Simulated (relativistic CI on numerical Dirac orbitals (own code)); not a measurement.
# Inner-shell lines of Lr⁷¹⁺

Method of calculation: Dirac-Coulomb-Breit CI, KLI orbitals optimised for each configuration, model QED (radiative potential, 1s self-energy scaled to tabulated hydrogen-like ionisation energies), unscaled Slater integrals (own radial code, finite nucleus).

Configurations in the expansion (outside the closed core [Ne] 3s2 3d10): 3p⁶4s²4p², 3p⁵4s²4p²4d, 3p⁵4s²4p²5s, 3p⁵4s²4p²5d, 3p⁵4s4p³5s, 3p⁶4s4p³. Levels of other configurations are missing.

The table holds the strongest lines. The upper levels have an inner-shell vacancy. Auger decay, open to those above the ionisation limit, is not computed, and radiative decays to configurations outside the model are missing too. Absolute energies can be off by a few tenths of a per cent, so close lines can change order. LS names give the leading component, which can be well under half, for lower levels too. Brackets number the levels in order of energy.

```csv
λ (Å),Upper,Lower,A (s⁻¹),gA (s⁻¹)
2.3036,3p⁵4s²4p²4d ³F°3 [54],3p⁶4s²4p² ¹D2 [3],1.56e+14,1.09e+15
2.30326,3p⁵4s²4p²4d ³P°2 [51],3p⁶4s²4p² ³P1 [2],2.39e+14,1.20e+15
2.30082,3p⁵4s²4p²4d ¹D°2 [59],3p⁶4s²4p² ¹D2 [3],1.59e+14,7.95e+14
2.30016,3p⁵4s²4p²4d ³D°3 [102],3p⁶4s²4p² ³P2 [6],5.25e+14,3.68e+15
2.29924,3p⁵4s²4p²4d ³D°1 [22],3p⁶4s²4p² ³P0 [1],5.56e+14,1.67e+15
2.29857,3p⁵4s²4p²4d ¹F°3 [63],3p⁶4s²4p² ¹D2 [3],3.41e+14,2.38e+15
2.29849,3p⁵4s²4p²4d ³D°2 [57],3p⁶4s²4p² ³P1 [2],2.70e+14,1.35e+15
2.29431,3p⁵4s²4p²4d ³P°2 [105],3p⁶4s²4p² ³P2 [6],3.46e+14,1.73e+15
2.29383,3p⁵4s²4p²4d ¹D°2 [68],3p⁶4s²4p² ¹D2 [3],3.67e+14,1.84e+15
1.78063,3p⁵4s²4p²4d ¹F°3 [167],3p⁶4s²4p² ¹D2 [3],1.88e+14,1.31e+15
1.77737,3p⁵4s²4p²4d ³P°2 [296],3p⁶4s²4p² ³P2 [6],1.82e+14,9.12e+14
1.77654,3p⁵4s²4p²4d ³D°3 [299],3p⁶4s²4p² ³P2 [6],2.01e+14,1.41e+15
1.70463,3p⁵4s²4p²5d ³D°1 [130],3p⁶4s²4p² ³P0 [1],3.03e+14,9.09e+14
1.70325,3p⁵4s²4p²5d ³D°3 [229],3p⁶4s²4p² ¹D2 [3],1.70e+14,1.19e+15
1.70311,3p⁵4s²4p²5d ¹D°2 [230],3p⁶4s²4p² ¹D2 [3],2.73e+14,1.36e+15
1.70291,3p⁵4s²4p²5d ³D°2 [220],3p⁶4s²4p² ³P1 [2],1.95e+14,9.77e+14
1.70273,3p⁵4s²4p²5d ¹P°1 [233],3p⁶4s²4p² ¹D2 [3],2.84e+14,8.53e+14
1.70148,3p⁵4s²4p²5d ³D°3 [339],3p⁶4s²4p² ³P2 [6],1.98e+14,1.38e+15
1.70112,3p⁵4s²4p²5d ³P°2 [342],3p⁶4s²4p² ³P2 [6],2.32e+14,1.16e+15
1.38928,3p⁵4s²4p²5d ³D°3 [454],3p⁶4s²4p² ³P2 [6],1.10e+14,7.68e+14
```

Cost: the calculation behind this took 2.2 s of wall time on one thread (processor not recorded).
